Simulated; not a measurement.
Program: an electronic-structure code.

Input file:

```yaml
crystal:
  periodic: [false, false, false]
  atoms:
    - { symbol: Al, position_ang: [0.073355, 0.141384, 0.152839] }
    - { symbol: Cl, position_ang: [-0.062498, -0.867198, 2.054993] }
    - { symbol: H, position_ang: [1.431102, 0.087138, -0.672376] }
    - { symbol: "N", position_ang: [-1.588796, 0.289347, -0.687958] }
    - { symbol: H, position_ang: [-2.359227, -0.290456, -0.343556] }
    - { symbol: H, position_ang: [-1.638878, 0.301327, -1.710366] }
    - { symbol: O, position_ang: [-0.323635, 2.029209, 0.682001] }
    - { symbol: H, position_ang: [-1.216131, 1.810247, 0.199397] }
    - { symbol: H, position_ang: [-0.515393, 2.116501, 1.641526] }
basis:
  gaussian: { orbitals: "6-31G*" }
hamiltonian:
  xc: pbe
  dispersion: d4
neb:
  order_check: false
  images: 3
  f_tol: 0.03
  max_iterations: 8
  climbing: false
  final_atoms:
    - { symbol: Al, position_ang: [0.07240182, 0.14182301, 0.14941425] }
    - { symbol: Cl, position_ang: [-0.06263079, -0.8543411, 2.05890725] }
    - { symbol: H, position_ang: [1.43055568, 0.08503354, -0.67528681] }
    - { symbol: "N", position_ang: [-1.5894383, 0.28660737, -0.68891359] }
    - { symbol: H, position_ang: [-1.63857401, 0.3002663, -1.71185167] }
    - { symbol: H, position_ang: [-2.36021546, -0.29371932, -0.3463107] }
    - { symbol: O, position_ang: [-0.32168627, 2.03349214, 0.68431147] }
    - { symbol: H, position_ang: [-1.21273887, 1.82017141, 0.20128231] }
    - { symbol: H, position_ang: [-0.51777481, 2.09816564, 1.6449475] }
  initial_path: idpp
  optimiser: quickmin
```

Run as:

```bash
$ dft run input.yaml --threads 1 --pin off --max-ram 2048MiB --backend cpu --events-out ev --progress --plain --runs-dir out
```

Question: What does the program answer?

Answer: The input was rejected before any iteration.

```
Error: YAML parse error: error: line 35 column 14: unknown variant `quickmin`, expected one of quadratic_models, fire, lbfgs
  --> <input>:35:14
   |
33 |     - { symbol: H, position_ang: [-0.51777481, 2.09816564, 1.6449475] }
34 |   initial_path: idpp
35 |   optimiser: quickmin
   |              ^ unknown variant `quickmin`, expected one of quadratic_models, fire, lbfgs
```

Run time: the PBE-D4/6-31G* path search behind this (9 atoms in its input) lasted 0.02 s of wall time on one thread of Arm Neoverse V2. The host was shared, so the time is rough. The program was a development build.
